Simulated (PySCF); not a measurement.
Constitutional and geometric isomers with formula C3H4O. All species are isolated molecules in the gas phase. One relaxed conformer stands for each flexible species; it need not be the lowest. Strings in code marks are SMILES.

Method: PySCF with M06-2X/def2-TZVP. All candidates: neutral, multiplicity 1. Delta-SCF ions had no search for a lower state. Excitations are Tamm–Dancoff values on a coarser integration grid. The basis has no diffuse functions, so Rydberg states are missing or too high.

The vertical ionisation energy (Delta-SCF) is 9.71 eV and the HOMO–LUMO gap is 10.28 eV. The S1 excitation (TDA) is 6.26 eV.

Question: Say which member has these values.
A) `C#CCO`
B) `CC1=CO1`
C) `C#COC`
D) `OC1C=C1` (H–O–C–C torsion 97°)

Answer: C, `C#COC`. The others give `C#CCO`: 10.63 eV, 10.46 eV, 6.12 eV; `OC1C=C1` (H–O–C–C torsion 97°): 10.15 eV, 9.86 eV, 5.98 eV; `CC1=CO1`: 8.17 eV, 8.09 eV, 5.01 eV
